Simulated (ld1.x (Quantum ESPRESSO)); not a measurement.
**Pseudopotential generation for F (Z = 9): TM semilocal, revPBE, scalar-relativistic.**

F, norm-conserving Troullier–Martins (semilocal form), made with ld1.x (Quantum ESPRESSO) 7.5 (revPBE, scalar-relativistic). Core [He], reference 2s2 2p3 (charge +2). Waves: 2s (bound): rc 0.55 bohr; 2p (bound): rc 1.30 bohr. Local part: the p channel. Core correction: Bessel-smoothed model core inside 0.30 bohr.

All-electron outer shells of the reference configuration (revPBE, scalar-relativistic, ld1.x):

```
shell  level (eV)  outermost node (bohr)  outermost maximum (bohr)
   2s      -68.06                   0.24                      0.73
   2p      -48.94                      –                      0.66
```

Calculated quality:

```
Cutoffs needed           : 230 Ry and over 300 Ry (the cutoffs (Ry, on a coarse ladder) from which the occupation-weighted sum of valence levels, in a spherical-Bessel basis at the reference potential, stays within 10 and 1 mRy of its value at 400 Ry)
Ghost test               : no extra level below or beside the all-electron valence levels (s, p tested); the semilocal form is local in each channel, so this says nothing of the separable form that plane-wave codes build from it (spherical-Bessel basis up to 400 Ry, 20 bohr box)
Largest excitation error : +743 meV (all-electron minus pseudo) for 2s2 2p1, out of 7 test configurations
```

Generation and tests took about 0.76 s on one core of a shared server CPU.
